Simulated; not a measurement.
Values are calculated unless marked as measured or tabulated.
Np LXI, configuration [Ar] 3d10 4s2 4p3. Level of theory: Dirac Kohn-Sham, PBE, spin-unpolarised, spherical densities, finite nucleus; open shells fill j = l - 1/2 first; Fermi nuclear charge, rms radius 5.7436 fm (a radial shooting solver on a logarithmic mesh with Libxc functionals). Some entries of the table are withheld. Estimate them.

orbital,occ.,eigenvalue (eV),<r^2> (bohr^2)
1s1/2,2,-122333.0,0.0002542
2s1/2,2,-25825.58,0.003724
2p1/2,2,-25075.82,0.002556
2p3/2,4,-21023.70,0.003709
3s1/2,2,-9029.680,(1)
3p1/2,2,-8695.200,0.02089
3p3/2,4,-7721.566,0.02643
3d3/2,4,-7204.728,0.01963
3d5/2,6,-7005.047,0.02108
4s1/2,2,-4398.672,0.09055
4p1/2,2,-4250.185,(2)
4p3/2,1,-3913.939,(3)

Answer. 
(1) 3s1/2 <r^2> (bohr^2): 0.02338
(2) 4p1/2 <r^2> (bohr^2): 0.08774
(3) 4p3/2 <r^2> (bohr^2): 0.1037

Run time: the calculation behind this needed 0.17 s (wall time) on one thread (processor not recorded).
